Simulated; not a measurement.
One group Y is varied and pulled off as a radical: football cage [(HSn)11(YSn)O14(OH)6]2+, six-coordinate site. Isolated molecules, 0 K electronic values unless said otherwise. Each species was relaxed from one start; no search for lower structures was made at this level. In the def2 sets, heavy atoms carry core potentials. Strings in code marks are SMILES.

The HOMO–LUMO gap from two functionals at the same geometries (PBE-D3(BJ)/def2-SVP), both: PBE-D3(BJ)/def2-SVP and PBE0-D3(BJ)/def2-SVP.

```json
[
 {"species": "Y = methyl (football cage [(HSn)11(methylSn)O14(OH)6]2+, six-coordinate site)", "PBE-D3(BJ)/def2-SVP (eV)": "3.68", "PBE0-D3(BJ)/def2-SVP (eV)": "5.76"},
 {"species": "Y = isopropyl", "PBE-D3(BJ)/def2-SVP (eV)": "3.10", "PBE0-D3(BJ)/def2-SVP (eV)": "5.02"},
 {"species": "Y = n-butyl", "PBE-D3(BJ)/def2-SVP (eV)": "3.18", "PBE0-D3(BJ)/def2-SVP (eV)": "5.16"},
 {"species": "Y = tert-butyl (football cage [(HSn)11(tert-butylSn)O14(OH)6]2+, six-coordinate site)", "PBE-D3(BJ)/def2-SVP (eV)": "2.95", "PBE0-D3(BJ)/def2-SVP (eV)": "4.82"},
 {"species": "Y = vinyl (football cage [(HSn)11(vinylSn)O14(OH)6]2+, six-coordinate site)", "PBE-D3(BJ)/def2-SVP (eV)": "3.47", "PBE0-D3(BJ)/def2-SVP (eV)": "5.40"},
 {"species": "Y = allyl", "PBE-D3(BJ)/def2-SVP (eV)": "2.47", "PBE0-D3(BJ)/def2-SVP (eV)": "4.26"},
 {"species": "Y = benzyl (football cage [(HSn)11(benzylSn)O14(OH)6]2+, six-coordinate site)", "PBE-D3(BJ)/def2-SVP (eV)": "2.23", "PBE0-D3(BJ)/def2-SVP (eV)": "3.93"},
 {"species": "Y = trifluoromethyl (football cage [(HSn)11(trifluoromethylSn)O14(OH)6]2+, six-coordinate site)", "PBE-D3(BJ)/def2-SVP (eV)": "3.48", "PBE0-D3(BJ)/def2-SVP (eV)": "5.68"}
]
```

Over these rows, drawn at random from the members with no instability flagged (it was tested for open shells, ions and some series alone), PBE minus PBE0-D3(BJ): mean -1.93 eV, from -2.20 eV to -1.70 eV.
